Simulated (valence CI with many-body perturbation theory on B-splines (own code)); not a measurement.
## From CI to CI+MBPT in Ds⁷⁶⁺

Computed by configuration interaction combined with many-body perturbation theory (CI+MBPT): six valence electrons over a frozen Dirac-Fock core [Ar] 3d10, a basis of 9 s, 9 p, 8 d, 6 f, 3 g, 1 h functions for each j, with the one-electron correlation potential Σ1, the two-electron term Σ2, the three-electron term Σ3, Breit, model QED; selected CI, second order for the rest, scaled by the run's own slope (own B-spline code, finite nucleus).

The last digits are not significant, and no measured levels were compared; by estimate large intervals hold to a few tenths of a per cent, small ones and those within an open d or f shell to about a per cent. Among the levels kept, up to 900 cm⁻¹ of a level comes from second order outside the variational space, and about a tenth of that is noise between levels of different J, which matters for small intervals.

Each rung adds one term. CI alone is the Dirac-Coulomb CI over the frozen core; QED comes last and gives the full result, which names the levels. Energies are above (4s^2 4p1/2^2 4p3/2^2) J=2 on the same rung, in eV.

Levels are named by their leading jj configuration (3d3/2^4 stands for four electrons in 3d with j = 3/2), which in mixed levels can hold well under half, so a name can repeat and another be missing.

```tsv
Level	CI alone
(4s^2 4p1/2^2 4p3/2^2) J=0	15.6
(4s^2 4p1/2^2 4p3/2 4d3/2) J=2	293.4
(4s^2 4p1/2^2 4p3/2 4d3/2) J=0	298.5
(4s^2 4p1/2^2 4p3/2 4d3/2) J=1	300.7
(4s^2 4p1/2^2 4p3/2 4d3/2) J=3	301.1
(4s^2 4p1/2^2 4p3/2 4d5/2) J=4	451.8
(4s^2 4p1/2^2 4p3/2 4d5/2) J=2	460.9
(4s^2 4p1/2^2 4p3/2 4d5/2) J=3	478.6
(4s^2 4p1/2^2 4p3/2 4d5/2) J=1	485.3
(4s^2 4p1/2^2 4d3/2^2) J=2	592.7
(4s^2 4p1/2^2 4d3/2^2) J=0	609.4
(4s^2 4p1/2^2 4d3/2 4d5/2) J=3	756.7
(4s^2 4p1/2^2 4d3/2 4d5/2) J=4	759.4
(4s^2 4p1/2^2 4d3/2 4d5/2) J=2	764.3
(4s^2 4p1/2^2 4d3/2 4d5/2) J=1	769.6
(4s^2 4p1/2^2 4p3/2 4f5/2) J=3	783.9
```

(1) What do these energies become with core correlation, Breit and QED?

(2) How does the ionisation energy move along the ladder, and which term matters most?

Answers

(1) (4s^2 4p1/2^2 4p3/2^2) J=0 15.6 (+0.06); (4s^2 4p1/2^2 4p3/2 4d3/2) J=2 290.6 (-2.81); (4s^2 4p1/2^2 4p3/2 4d3/2) J=0 296.0 (-2.50); (4s^2 4p1/2^2 4p3/2 4d3/2) J=1 297.8 (-2.92); (4s^2 4p1/2^2 4p3/2 4d3/2) J=3 298.0 (-3.10); (4s^2 4p1/2^2 4p3/2 4d5/2) J=4 447.0 (-4.78); (4s^2 4p1/2^2 4p3/2 4d5/2) J=2 455.9 (-5.02); (4s^2 4p1/2^2 4p3/2 4d5/2) J=3 472.8 (-5.80); (4s^2 4p1/2^2 4p3/2 4d5/2) J=1 480.0 (-5.27); (4s^2 4p1/2^2 4d3/2^2) J=2 587.0 (-5.71); (4s^2 4p1/2^2 4d3/2^2) J=0 603.9 (-5.52); (4s^2 4p1/2^2 4d3/2 4d5/2) J=3 748.9 (-7.76); (4s^2 4p1/2^2 4d3/2 4d5/2) J=4 751.7 (-7.64); (4s^2 4p1/2^2 4d3/2 4d5/2) J=2 756.4 (-7.90); (4s^2 4p1/2^2 4d3/2 4d5/2) J=1 761.7 (-7.87); (4s^2 4p1/2^2 4p3/2 4f5/2) J=3 776.3 (-7.56).

(2) CI alone 6194.4, + Σ1 6196.2, + Σ2 6197.2, + Σ3 6196.5, + Breit 6190.1, + QED 6188.6 eV. The largest step is Breit, -6.4 eV. NIST lists 6190 ± 110 eV (theoretical).

Cost: the run behind this took 19 min (wall time) on one thread of Intel Xeon at 2.3 GHz. The host was shared with other jobs.
